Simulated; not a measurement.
Reactions of `CC(=O)[SiH2][SiH3]`.

Isolated molecules relaxed with PBE0-D4/def2-TZVP; ΔE leaves out vibrations. CCSD(T)/CBS is the MP2 limit (def2-TZVPP, def2-QZVPP) plus CCSD(T) − MP2 in def2-TZVPP, frozen cores. This one scheme is used for every species. Open shells (•) are unrestricted, without spin–orbit coupling. For Sc, Se outer-core shells are correlated without core-valence functions, which leaves a few kJ/mol of doubt a bond. Scalar relativity is left out up to krypton. One conformer a species, not always the lowest.

Problem. Order these by ΔE at CCSD(T)/CBS, lowest first. (Best estimate.)
A. `CC(=O)[SiH2][SiH3]` + `FB(Cl)[SeH]` → `C[Se]B(F)Cl` + `O=C[SiH2][SiH3]`
B. `CC(=O)[SiH2][SiH3]` → `C[C]=O`• + `[SiH2][SiH3]`•
C. `CC(=O)[SiH2][SiH3]` → `O/C=C/[SiH2][SiH3]`
D. `CC(=O)[SiH2][SiH3]` + `[OH][Sc]([Cl])[O][SiH3]` → `[SiH3][O][Sc]([Cl])[O][SiH3]` + `CC(=O)[SiH3]`
E. `CC(=O)[SiH2][SiH3]` + `C#CN` → `C#CNC(C)=O` + disilane
F. `CC(=O)[SiH2][SiH3]` + `N[SiH2]F` → `F[SiH2]N[SiH2][SiH3]` + acetaldehyde
G. `CC(=O)[SiH2][SiH3]` + `C=C(O)S` → `C=C(O)S[SiH3]` + `CC(=O)[SiH3]`

Solution. D (-25.1 kcal/mol), F (-15.7 kcal/mol), G (-12.2 kcal/mol), E (-9.6 kcal/mol), C (+3.5 kcal/mol), A (+7.9 kcal/mol), B (+70.9 kcal/mol).

Largest T1 diagnostic: 0.019, for `C[C]=O`•.

Wall-clock times of runs on species here: CCSD(T)/def2-QZVPP single point (2 runs), 12 s to 2.9 min each. They ran on 2 threads of AMD EPYC 7R13 (where recorded), plus one NVIDIA H100 GPU for one of the runs. Some shared hosts and GPUs; development build.
